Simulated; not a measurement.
**Nudged elastic band run: Cl$_{2}$H$_{5}$O$_{2}$PSn**

Input:

```yaml
crystal:
  periodic: [false, false, false]
  atoms:
    - { symbol: Sn, position_ang: [-0.136017, -0.22739, 0.051192] }
    - { symbol: Cl, position_ang: [-0.636553, -0.182609, 2.3559] }
    - { symbol: O, position_ang: [1.807113, -0.100476, -0.359799] }
    - { symbol: H, position_ang: [2.126702, -1.006399, -0.557063] }
    - { symbol: Cl, position_ang: [-1.286161, 1.526875, -1.0062] }
    - { symbol: O, position_ang: [-0.671522, -2.007266, -0.669787] }
    - { symbol: H, position_ang: [-1.504154, -2.301634, -0.247678] }
    - { symbol: P, position_ang: [1.863339, 3.164986, 1.422023] }
    - { symbol: H, position_ang: [2.40227, 2.006749, 0.755427] }
    - { symbol: H, position_ang: [0.779725, 3.2826, 0.479227] }
    - { symbol: H, position_ang: [1.076055, 2.359261, 2.321257] }
basis:
  gaussian: { orbitals: def2-SVP }
hamiltonian:
  xc: pbe
  dispersion: d4
neb:
  order_check: false
  images: 5
  f_tol: 0.05
  max_iterations: 60
  final_atoms:
    - { symbol: Sn, position_ang: [0.37703208, 0.46775653, -0.46050903] }
    - { symbol: Cl, position_ang: [0.02400647, -0.52897406, 3.23670885] }
    - { symbol: O, position_ang: [2.12543332, -0.47852621, -0.70796109] }
    - { symbol: H, position_ang: [1.98635032, -1.28883953, -1.2385722] }
    - { symbol: Cl, position_ang: [-0.37421873, 1.29138119, -2.55039267] }
    - { symbol: O, position_ang: [-1.07218074, -0.79999753, 0.06822311] }
    - { symbol: H, position_ang: [-0.96147801, -0.96721838, 1.03139768] }
    - { symbol: P, position_ang: [0.88075148, 2.32646412, 1.19200383] }
    - { symbol: H, position_ang: [2.24015058, 2.41531627, 0.73319036] }
    - { symbol: H, position_ang: [0.38587597, 3.33833208, 0.29965991] }
    - { symbol: H, position_ang: [0.20907426, 0.73900252, 2.94075024] }
  initial_path:
    images:
      - { positions_ang: [[-0.136017, -0.22739, 0.051192], [-0.636553, -0.182609, 2.3559], [1.807113, -0.100476, -0.359799], [2.126702, -1.006399, -0.557063], [-1.286161, 1.526875, -1.0062], [-0.671522, -2.007266, -0.669787], [-1.504154, -2.301634, -0.247678], [1.863339, 3.164986, 1.422023], [2.40227, 2.006749, 0.755427], [0.779725, 3.2826, 0.479227], [1.076055, 2.359261, 2.321257]] }
      - { positions_ang: [[-0.08262191, -0.15814062, 0.03358723], [-0.440329, -0.11057664, 2.48957518], [1.83421746, -0.06380673, -0.44204469], [2.16066926, -0.98334961, -0.60340113], [-1.23501852, 1.65292044, -0.96141013], [-0.72972976, -1.88876055, -0.66184555], [-1.43955744, -2.23860322, -0.12392061], [1.56970112, 2.91852977, 1.23037139], [2.29386093, 2.07966072, 1.08000453], [0.99048657, 3.24902597, 0.22769593], [0.89911828, 2.05779747, 2.27588685]] }
      - { positions_ang: [[-0.02922683, -0.08889124, 0.01598247], [-0.24410499, -0.03854428, 2.62325035], [1.86132193, -0.02713747, -0.52429039], [2.19463652, -0.96030023, -0.64973926], [-1.18387604, 1.77896588, -0.91662025], [-0.78793751, -1.77025509, -0.65390409], [-1.37496088, -2.17557244, -0.00016323], [1.27606324, 2.67207354, 1.03871977], [2.18545187, 2.15257244, 1.40458207], [1.20124814, 3.21545195, -0.02383513], [0.72218156, 1.75633394, 2.23051669]] }
      - { positions_ang: [[0.02416826, -0.01964186, -0.0016223], [-0.04788099, 0.03348808, 2.75692553], [1.88842639, 0.0095318, -0.60653608], [2.22860378, -0.93725084, -0.69607739], [-1.13273356, 1.90501133, -0.87183038], [-0.84614527, -1.65174964, -0.64596264], [-1.31036433, -2.11254166, 0.12359416], [0.98242536, 2.42561732, 0.84706816], [2.0770428, 2.22548416, 1.7291596], [1.41200971, 3.18187792, -0.2753662], [0.54524485, 1.45487041, 2.18514654]] }
      - { positions_ang: [[0.14178953, 0.14282427, -0.15458454], [-0.0239185, -0.1539993, 2.9168533], [1.9674287, -0.15315421, -0.64034442], [2.14785262, -1.05444707, -0.87690899], [-0.87989528, 1.70046795, -1.43135114], [-0.92149042, -1.36783227, -0.40790072], [-1.19406889, -1.73076723, 0.42619533], [0.94853407, 2.39256625, 0.96204672], [2.13141206, 2.28876153, 1.39716985], [1.06996513, 3.2340293, -0.08369083], [0.43318798, 1.21624778, 2.43701444]] }
      - { positions_ang: [[0.25941081, 0.3052904, -0.30754679], [4.398e-05, -0.34148668, 3.07678108], [2.04643101, -0.31584021, -0.67415276], [2.06710147, -1.1716433, -1.05774059], [-0.627057, 1.49592457, -1.99087191], [-0.99683558, -1.0839149, -0.1698388], [-1.07777345, -1.34899281, 0.72879651], [0.91464277, 2.35951519, 1.07702528], [2.18578132, 2.3520389, 1.06518011], [0.72792055, 3.28618069, 0.10798454], [0.32113112, 0.97762515, 2.68888234]] }
      - { positions_ang: [[0.37703208, 0.46775653, -0.46050903], [0.02400647, -0.52897406, 3.23670885], [2.12543332, -0.47852621, -0.70796109], [1.98635032, -1.28883953, -1.2385722], [-0.37421873, 1.29138119, -2.55039267], [-1.07218074, -0.79999753, 0.06822311], [-0.96147801, -0.96721838, 1.03139768], [0.88075148, 2.32646412, 1.19200383], [2.24015058, 2.41531627, 0.73319036], [0.38587597, 3.33833208, 0.29965991], [0.20907426, 0.73900252, 2.94075024]] }
```

Run as:

```bash
$ dft run input.yaml --threads 4 --pin off --max-ram 5120MiB --backend cpu --events-out ev --progress --plain --runs-dir out
```

Output, in part (warnings, iteration lines, the closing report on the highest movable image, with atoms numbered from 0):

```
NEB end point (image 0): max|allowed force component| = 2.271e-2 eV/Å (the criterion of neb.relax_end_points is 1.000e-2)
NEB end point (image 6): max|allowed force component| = 2.002e-2 eV/Å (the criterion of neb.relax_end_points is 1.000e-2)
NEB iter   1: max|band force component| = 1.359e1 eV/Å  barrier→ = 5.2422 eV  barrier← = 5.0553 eV  Δτ_max = 0.2000 Å  (251 SCF iters)
NEB iter   2: max|band force component| = 6.347e0 eV/Å  barrier→ = 2.4972 eV  barrier← = 2.3103 eV  Δτ_max = 0.2000 Å  (169 SCF iters)
NEB iter   3: max|band force component| = 2.587e0 eV/Å  barrier→ = 1.3727 eV  barrier← = 1.1858 eV  Δτ_max = 0.1988 Å  (166 SCF iters)
NEB iter   4: max|band force component| = 1.114e0 eV/Å  barrier→ = 0.9983 eV  barrier← = 0.8115 eV  Δτ_max = 0.1971 Å  (162 SCF iters)
NEB iter   5: max|band force component| = 6.030e-1 eV/Å  barrier→ = 0.8824 eV  barrier← = 0.6955 eV  Δτ_max = 0.2000 Å  (156 SCF iters)
NEB iter   6: max|band force component| = 5.324e-1 eV/Å  barrier→ = 0.8212 eV  barrier← = 0.6343 eV  Δτ_max = 0.1970 Å  (160 SCF iters)
NEB iter   7: max|band force component| = 6.025e-1 eV/Å  barrier→ = 0.7816 eV  barrier← = 0.5947 eV  Δτ_max = 0.1009 Å  (149 SCF iters)
NEB iter   8: max|band force component| = 5.276e-1 eV/Å  barrier→ = 0.7105 eV  barrier← = 0.5236 eV  CI = image 2  Δτ_max = 0.1013 Å  (152 SCF iters)
NEB iter   9: max|band force component| = 6.440e-1 eV/Å  barrier→ = 0.8538 eV  barrier← = 0.6669 eV  CI = image 2  Δτ_max = 0.1009 Å  (149 SCF iters)
NEB iter  10: max|band force component| = 5.762e-1 eV/Å  barrier→ = 0.9259 eV  barrier← = 0.7391 eV  CI = image 2  Δτ_max = 0.2000 Å  (144 SCF iters)
NEB iter  11: max|band force component| = 4.577e-1 eV/Å  barrier→ = 1.1405 eV  barrier← = 0.9536 eV  CI = image 2  Δτ_max = 0.1596 Å  (154 SCF iters)
NEB iter  12: max|band force component| = 1.687e-1 eV/Å  barrier→ = 1.1091 eV  barrier← = 0.9222 eV  CI = image 2  Δτ_max = 0.0954 Å  (150 SCF iters)
NEB iter  13: max|band force component| = 1.828e-1 eV/Å  barrier→ = 1.0987 eV  barrier← = 0.9119 eV  CI = image 2  Δτ_max = 0.0487 Å  (140 SCF iters)
NEB iter  14: max|band force component| = 2.391e-1 eV/Å  barrier→ = 1.0950 eV  barrier← = 0.9081 eV  CI = image 2  Δτ_max = 0.0240 Å  (139 SCF iters)
NEB iter  15: max|band force component| = 1.584e-1 eV/Å  barrier→ = 1.0939 eV  barrier← = 0.9070 eV  CI = image 2  Δτ_max = 0.0240 Å  (141 SCF iters)
NEB iter  16: max|band force component| = 5.727e-2 eV/Å  barrier→ = 1.0930 eV  barrier← = 0.9061 eV  CI = image 2  Δτ_max = 0.0480 Å  (139 SCF iters)
NEB iter  17: max|band force component| = 4.264e-2 eV/Å  barrier→ = 1.0923 eV  barrier← = 0.9055 eV  CI = image 2  Δτ_max = 0.0000 Å  (297 SCF iters)
Total energy: -44309.70217677 eV, -1628.3515208015 hartree
Atom 0 at     0.223133     0.289130     0.046061 Å, force    -0.001368    -0.003548    -0.014283 eV/Å
Atom 1 at    -0.935063     0.308171     2.471376 Å, force     0.000160     0.009889    -0.000866 eV/Å
Atom 2 at     2.069769    -0.012827    -0.709383 Å, force    -0.006989     0.005481    -0.001940 eV/Å
Atom 3 at     2.084853    -0.919074    -1.083883 Å, force    -0.001058     0.001961    -0.000858 eV/Å
Atom 4 at    -1.211087     1.584268    -1.343645 Å, force     0.003750    -0.004462     0.002782 eV/Å
Atom 5 at    -0.338677    -1.622464    -0.151395 Å, force    -0.010614    -0.005642     0.015814 eV/Å
Atom 6 at    -1.093081    -1.795636     0.447090 Å, force     0.013629     0.005548    -0.009138 eV/Å
Atom 7 at     1.375729     2.379692     1.446747 Å, force    -0.008160    -0.010892    -0.008307 eV/Å
Atom 8 at     2.524381     1.736183     0.886608 Å, force    -0.008294     0.008027     0.010710 eV/Å
Atom 9 at     0.863451     3.116114     0.335535 Å, force     0.006595    -0.010274     0.014942 eV/Å
Atom 10 at     0.257390     1.451140     2.199388 Å, force     0.012348     0.003912    -0.008856 eV/Å
Dipole moment:     0.281231     0.130274     0.242291 e Å
```

The forces met the threshold. A vibrational analysis at the climbing image gives one clearly imaginary mode, 655i cm⁻¹: a first-order saddle point. The orbitals stay closed-shell, which can raise the energy where a bond breaks towards radicals; this wasn't checked here.

Final band (atoms are numbered from 1 in the order of the input):

```csv
image,path coordinate (Å),energy (eV),Sn1–Cl2 (Å),P8–H11 (Å),Sn1–P8 (Å)
0,0.00,0.00,2.36,1.44,4.17
1,1.22,0.13,2.39,1.44,3.61
2,2.45,1.09,2.69,1.64,2.77
3,3.70,0.33,3.46,2.23,2.55
4,4.95,0.20,4.07,2.47,2.54
5,6.20,0.20,4.04,2.42,2.54
6,7.45,0.19,3.85,2.46,2.54
```

Run time: 2.2 min on 4 threads of Arm Neoverse V2, with other jobs on the host, peak memory 0.21 GiB.
